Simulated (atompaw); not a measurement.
## Building the PAW (atompaw) potential for W (Z = 74) (PBE, scalar-relativistic).

Input for atompaw 4.2.0.5:

```
W 74
GGA-PBE scalarrelativistic loggrid 2001 logderivrange -5 5 251
6 6 5 4 0 0
6 0 1.5
6 1 0
5 2 4
0 0 0
c
c
c
c
c
v
c
c
c
v
v
c
c
v
c
2
2.90 2.30 1.90 2.40
y
3.25
n
n
y
1.65
n
custom polynom vanderbiltortho sinc
3 -0.5 troulliermartins
2.90
2.90
1.55
2.35
2.90
1.80
PWSCFOUT
UPFDX 0.0125d0 UPFXMIN -7.d0 UPFZMESH 74.d0
END
```

Command:

```bash
atompaw < W.input > W.log
```

Output (summary file):

```
[... start of the log left out ...]
   Valence                  :     -719.36532036886138

 PAW parameters:
       lmax =            2
         rc =    2.9055308988526432
        irc =         1516
   rc_shape =    2.3029465825078974
    rc_vloc =    1.9017558486705817
    rc_core =    2.4158281401668655
   Vloc: Norm-conserving Troullier-Martins with l= 3;e=  -5.0000E-01
   Projector type: polynomial pseudization + Vanderbilt ortho.
   Sinc^2 compensation charge shape zeroed at   2.3029E+00

 Number of basis functions     6
 No.   n  nodes  l      Energy         Cp coeff         Occ
  1    6    5    0   -0.6509467E+00  0.1211776E+02  0.1500000E+01
  2  999    6    0    0.3250000E+01  0.1713128E+00  0.0000000E+00
  3    5    3    1   -0.3440469E+01  0.2958799E+00  0.6000000E+01
  4    6    4    1   -0.2918281E+00  0.2500963E+02  0.0000000E+00
  5    5    2    2   -0.5862344E+00 -0.3316951E+01  0.4000000E+01
  6  999    3    2    0.1650000E+01  0.1130916E+01  0.0000000E+00

 Eigenvalues of overlap operator (in the basis of projectors):
    1       -8.66007197E-02
    2        6.06361744E-01
    3        3.14394299E+00
    4        8.46142590E+01
    5        1.11668211E+03
    6        1.74869501E+03

The overlap operator has at least one negative eigenvalue!
It might be not positive definite...
Program is stopping.
This probably means that your projectors are too similar
or that your PAW basis is incomplete.
Advice: try to change your input parameters (f.i. : reference energies).
```

The run stopped because the overlap operator built from these waves and projectors is not positive definite.

The run took about 10 s on one core of a shared server CPU.
